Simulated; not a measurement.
Input:
A basis named .json is the Basis Set Exchange file of that set.

Input:
```yaml
crystal:
  periodic: [false, false, false]
  atoms:
    - {symbol: Se, position_ang: [-0.00000000, -0.00000000, -0.71565625]}
    - {symbol: Cl, position_ang: [0.00000000, 0.00000000, 1.43131250]}
basis:
  gaussian:
    orbitals: def2-QZVPP.json
hamiltonian:
  xc: {name: PBE0}
magnetization: {spin_polarized: true, initial_magnetization: 1}
```

**Question.** Which total energy does the run end on?

**Answer.** -2861.37190 Eh (PBE0/def2-QZVPP). The basis has 159 functions.
